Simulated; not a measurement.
Reaction (formal hydrolysis of a B–C bond): `CB(Cl)CF` + H₂O → `OB(Cl)CF` + CH₄

Isolated molecules relaxed with PBE0-D4/def2-TZVP; ΔE leaves out vibrations. CBS: MP2 limit from def2 TZ/QZ plus the TZ coupled-cluster correction, frozen cores. This one scheme is used for every species. DFT in def2-TZVPP. B3LYP here is the variant with VWN-RPA as its local correlation; programs differ in this. HSE06 is defined as in plane-wave codes. Each species was taken in one conformer, which may not be the lowest.

```
             level  ΔE (kJ/mol)  difference from CCSD(T)/CBS
       LDA (SPW92)       -118.7                         -6.0
            PBE-D4       -115.2                         -2.5
         revPBE-D4       -113.4                         -0.7
           BLYP-D4       -121.3                         -8.6
         r2SCAN-D4       -120.2                         -7.5
            B97M-V       -122.5                         -9.8
           PBE0-D4       -114.6                         -1.9
          B3LYP-D4       -120.9                         -8.2
        r2SCANh-D4       -119.6                         -6.9
        r2SCAN0-D4       -118.8                         -6.1
          HSE06-D4       -114.8                         -2.1
          BHLYP-D4       -122.0                         -9.3
      CAM-B3LYP-D4       -123.2                        -10.5
           ωB97M-V       -118.1                         -5.4
            B2PLYP       -122.5                         -9.8
          PBE-QIDH       -116.7                         -4.0
               PBE       -117.2                         -4.5
            revPBE       -116.8                         -4.1
              BLYP       -125.1                        -12.4
            r2SCAN       -120.9                         -8.2
             B3LYP       -124.1                        -11.4
           r2SCANh       -120.3                         -7.6
           r2SCAN0       -119.6                         -6.9
             HSE06       -116.5                         -3.8
         CAM-B3LYP       -125.1                        -12.4
           LC-ωPBE       -117.2                         -4.5
RPA@PBE/def2-TZVPP       -118.6                         -5.9
     CCSD/def2-SVP       -139.6                        -26.9
  CCSD(T)/def2-SVP       -140.6                        -27.9
     HF/def2-TZVPP       -126.9                        -14.2
    MP2/def2-TZVPP       -117.0                         -4.3
SCS-MP2/def2-TZVPP       -119.7                         -7.0
   CCSD/def2-TZVPP       -118.0                         -5.3
CCSD(T)/def2-TZVPP       -117.8                         -5.1
     HF/def2-QZVPP       -126.7                        -14.0
    MP2/def2-QZVPP       -114.0                         -1.3
SCS-MP2/def2-QZVPP       -116.8                         -4.1
      HF/CBS(def2)       -126.7                        -14.0
     MP2/CBS(def2)       -111.9                          0.8
    CCSD/CBS(def2)       -112.9                         -0.2
       CCSD(T)/CBS       -112.7                            0
```

Largest T1 diagnostic among the species: 0.012.

In def2-TZVPP, CCSD(T) changes the Hartree–Fock value by +9.1 kJ/mol (the triples alone add +0.2 kJ/mol) and MP2 changes it by +9.9 kJ/mol. The D4 term adds +3.1 kJ/mol with B3LYP and +1.8 kJ/mol with PBE0; it sums over pairs of atoms, weighted by their polarisabilities, and B3LYP, whose exchange is more repulsive, gets the larger term.

CCSD(T)/CBS has its own doubt, a few kJ/mol and more with outer-core shells, so smaller differences from it don't rank the levels.

Wall-clock times of runs on species here (3 to 10 atoms): BLYP-D4/def2-TZVPP single point (4 runs), 0.2 to 2.2 s each; BHLYP-D4/def2-TZVPP single point (4 runs), 0.25 to 3.2 s each; r2SCAN-D4/def2-TZVPP single point (4 runs), 0.45 to 5.5 s each; LC-wPBE/def2-TZVPP single point (2 runs), 1.9 to 2.6 s each; wB97M-V/def2-TZVPP single point (4 runs), 0.55 to 12 s each; PBE0-D4/def2-TZVP vibrational analysis (4 runs), 0.8 s to 2 min each. They ran on 2 to 4 threads of Arm Neoverse V2 or Intel Xeon Platinum 8488C (where recorded). Some hosts were shared, and the program was a development build.
